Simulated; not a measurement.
A nucleus of charge 89.5 with 89 electrons, configuration [Rn] 6d1 7s2. All-electron calculation, scalar-relativistic Kohn-Sham, r2SCAN, spin-polarised, spherical densities, finite nucleus; open shells are filled with parallel spins first (spin-orbit coupling, left out, can overturn this in heavy ions); meta-GGA in the generalised Kohn-Sham scheme; Fermi nuclear charge, rms radius 5.6697 fm. Program: a radial shooting solver on a logarithmic mesh with Libxc functionals.

Unscreened Slater integrals over Kohn-Sham orbitals (hartree). They are taken over the spin-up orbitals.

F0(6d,6d): 0.29199
F2(6d,6d): 0.15216
F4(6d,6d): 0.10041
F0(6d,7s): 0.24987
G2(6d,7s): 0.095754
F0(6d,6p): 0.34727
F2(6d,6p): 0.15779
G1(6d,6p): 0.16557
G3(6d,6p): 0.10354
F0(6d,6s): 0.36084
G2(6d,6s): 0.079492
F0(7s,7s): 0.22701
F0(7s,6p): 0.27660
G1(7s,6p): 0.027821
F0(7s,6s): 0.28329
G0(7s,6s): 0.012433
F0(6p,6p): 0.46682
F2(6p,6p): 0.25496
F0(6p,6s): 0.50860
G1(6p,6s): 0.31971
F0(6s,6s): 0.56969

Derived for the open shells (J is the average intra-shell exchange parameter used in DFT+U). 6d: Racah B = F2/49 - 5 F4/441 = 0.001967 hartree, C = 35 F4/441 = 0.007969 hartree, C/B = 4.05, F4/F2 = 0.660, J = (F2 + F4)/14 = 0.01804 hartree.

Timing: the run behind this took 0.22 s on one thread (processor not recorded).
